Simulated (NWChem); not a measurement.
Molecule: AlH2SCl2F; SMILES of its parts S.[Cl][Al]([F])[Cl]

```xyz
7

Al     0.1944    -0.2548     0.3942
F     -0.0017     0.0247     2.0238
Cl     1.9910     0.4372    -0.4653
Cl    -0.7216    -1.9473    -0.4493
S     -1.3839     1.5080    -0.3916
H     -0.6200     2.5637    -0.0255
H     -0.9472     1.5433    -1.6716
```
Atoms are numbered in this order, from 1.

Level: PBE0/def2-SVP (NWChem), optimised geometry, unscaled harmonic frequencies. 

List the harmonic frequencies with IR intensities, and the thermochemistry.


```csv
frequency (cm⁻¹),IR intensity (km/mol)
30,20.1
88,2.9
97,2.2
151,5.2
183,17.2
201,17.8
296,103.5
431,29.6
486,60.0
546,13.2
617,176.5
878,111.8
1174,0.8
2702,14.5
2724,14.5
```

```
Item                                                                                Value
-----------------------------------------------------------------------  ----------------
zero-point energy                                                           15.2 kcal/mol
thermal correction to the enthalpy at 298.15 K (with zero-point energy)     21.0 kcal/mol
heat capacity Cv                                                         24.7 cal/(mol K)
entropy at 298.15 K and 1 atm (symmetry number 1)                        94.3 cal/(mol K)
dipole moment                                                                      5.01 D
```

Rigid rotor and harmonic oscillator; modes under 100 cm⁻¹ make the entropy uncertain.
